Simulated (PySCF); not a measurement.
C8H11P.
Numbering: `[CH3:1][PH:2][c:3]1[cH:4][cH:5][cH:6][cH:7][c:8]1[CH3:9]`

NICS is the negative of the GIAO shielding at a point without a nucleus: at the ring centre (0) and 1 Å above and below it (1); zz is the component along the ring normal. Level: GIAO PBE0/pcSseg-1 (PySCF, non-relativistic, gas phase) on the GFN2-xTB geometry, one conformer.

Ring bond lengths (Å), with Mayer bond orders in brackets: C3–C4 1.391 (1.42), C4–C5 1.382 (1.45), C5–C6 1.384 (1.42), C6–C7 1.383 (1.45), C7–C8 1.389 (1.43), C8–C3 1.397 (1.38).

Q: What do the NICS probes read (ppm)?

A: 
| ring | type | NICS(0) | NICS(1), two faces | NICS(1)zz, two faces | rms pucker (Å) | centre to ring atoms, mean (Å) |
| --- | --- | --- | --- | --- | --- | --- |
| C3–C4–C5–C6–C7–C8 | 6-membered carbocycle; formal bonds all aromatic | -8.3 | -11.1 / -11.1 | -27.2 / -27.6 | 0.00 | 1.39 |

Q: What do they say, and how far can they be read as aromaticity?

A: 
- C3–C4–C5–C6–C7–C8: mean NICS(1)zz -27.4 ppm, shielded, aromatic by this magnetic criterion (flat ring, no four-coordinate atom).

Q: How equal are the bonds by HOMA? HOMA = 1 − mean of α(R − Ropt)² over the ring bonds, with Krygowski's 1993 parameters (CC: Ropt 1.388 Å, α 257.7 Å⁻²).

A: 
- C3–C4–C5–C6–C7–C8: HOMA 0.99 = 1 − EN − GEO, with mean bond length 1.388 Å, EN = α(Ropt − mean)² = 0.000 and GEO = α × variance = 0.008. The geometric and the magnetic index point the same way.

Q: Give the inner angles of the rings and the Hirshfeld charges of the ring atoms.

A: 
- C3–C4–C5–C6–C7–C8: C3 119.6° (-0.054 e), C4 120.9° (-0.054 e), C5 119.7° (-0.055 e), C6 119.8° (-0.050 e), C7 121.2° (-0.054 e), C8 118.9° (+0.007 e); sum 720.0° against 720° for a flat convex ring.

Time: 41 s wall; peak memory 1.0 GiB. Hardware: one thread of an Arm Neoverse V1, on a shared host. This is the whole shielding run at PBE0/pcSseg-1, SCF included.

Shape of the structure used: `[CH3:1][PH:2][c:3]1[cH:4][cH:5][cH:6][cH:7][c:8]1[CH3:9]`: C1–P2–C3–C4 94°.
